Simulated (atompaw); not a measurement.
## La (Z = 57) PAW (atompaw): all-electron and pseudo phase curves

| Item | Value |
| --- | --- |
| Element | La (Z = 57) |
| Generator | atompaw 4.2.0.5 |
| Type | PAW |
| Functional | PBE |
| Relativity | scalar-relativistic |
| Frozen core | [Kr] 4d10 |
| Valence charge | 11 |
| Reference configuration | 4f0 5s2 5p6 5d1 6s2 6p0 |
| Partial waves | 5s (bound): rc 2.10 bohr; 6s (bound): rc 3.00 bohr; 5p (bound): rc 2.80 bohr; 6p (bound, empty): rc 3.00 bohr; 5d (bound): rc 3.00 bohr; 5d channel at 0.75 Ry: rc 3.00 bohr; 4f (bound, empty): rc 2.00 bohr; 4f channel at 1.5 Ry: rc 2.00 bohr |
| Local potential | troulliermartins scheme with l = 4 at 1 Ry, radius 2.65 bohr |
| Core correction | smooth core density matched at 2.00 bohr |
| Augmentation charge | sinc compensation charge, radius 2.60 bohr; PAW radius 3.00 bohr; waves and projectors: custom polynom vanderbiltortho |

The phase is arctan(r·u′/u) with u = r·R(r), unwrapped; energies in Ry, scanned from -5 to 5 Ry. A pole is an energy at which the radial function vanishes at the test radius. The pseudo phase is shifted by a multiple of π to meet the all-electron one at the reference energy, and phase errors are pseudo minus all-electron; the curves can meet again beyond the range given. Levels narrower than the energy grid can be missing from the lists of poles.

Task: For each channel, where are the poles, and over which energies does the pseudopotential scatter like the atom?

Result:

| channel | radius (bohr) | reference energy (Ry) | poles, all-electron | poles, pseudo | unbroken range about the reference energy with phases within 0.05 rad | phase error 1 Ry above the reference energy (rad) |
| --- | --- | --- | --- | --- | --- | --- |
| s | 3.00 | -0.27 | -2.76, 2.94 | -2.76, 2.29, 4.65 | below 2.1 | -0.023 |
| p | 3.00 | -0.10 | -1.40, 4.16 | -1.40, 3.49 | below 1.2 | -0.015 |
| d | 3.00 | -0.23 | 0.64 | 0.64 | the whole range | +0.000 |
| f | 3.00 | -0.32 | -0.25, 3.25 | -0.25, 3.25 | the whole range | +0.000 |

Phases in the p channel:

| E (Ry) | all-electron | pseudo |
| --- | --- | --- |
| -5.00 | 1.405 | 1.405 |
| -4.76 | 1.400 | 1.399 |
| -4.52 | 1.394 | 1.393 |
| -4.28 | 1.387 | 1.386 |
| -4.04 | 1.379 | 1.378 |
| -3.80 | 1.369 | 1.369 |
| -3.56 | 1.359 | 1.358 |
| -3.32 | 1.345 | 1.344 |
| -3.08 | 1.328 | 1.327 |
| -2.84 | 1.304 | 1.304 |
| -2.60 | 1.270 | 1.270 |
| -2.36 | 1.212 | 1.211 |
| -2.12 | 1.077 | 1.076 |
| -1.88 | 0.434 | 0.432 |
| -1.64 | -1.276 | -1.276 |
| -1.40 | -1.572 | -1.572 |
| -1.16 | -1.670 | -1.670 |
| -0.92 | -1.727 | -1.727 |
| -0.68 | -1.771 | -1.772 |
| -0.44 | -1.814 | -1.814 |
| -0.20 | -1.860 | -1.860 |
| 0.04 | -1.917 | -1.917 |
| 0.28 | -1.993 | -1.993 |
| 0.52 | -2.105 | -2.107 |
| 0.76 | -2.289 | -2.296 |
| 1.00 | -2.623 | -2.648 |
| 1.24 | -3.189 | -3.249 |
| 1.48 | -3.769 | -3.837 |
| 1.72 | -4.121 | -4.175 |
| 1.96 | -4.312 | -4.357 |
| 2.20 | -4.426 | -4.466 |
| 2.44 | -4.501 | -4.540 |
| 2.68 | -4.554 | -4.593 |
| 2.92 | -4.594 | -4.635 |
| 3.16 | -4.625 | -4.670 |
| 3.40 | -4.651 | -4.701 |
| 3.64 | -4.673 | -4.731 |
| 3.88 | -4.692 | -4.762 |
| 4.12 | -4.710 | -4.797 |
| 4.36 | -4.726 | -4.840 |
| 4.60 | -4.741 | -4.902 |
| 4.84 | -4.757 | -5.007 |

Time and hardware: the atompaw run behind this needed 8.5 s of wall time on one thread (processor not recorded).
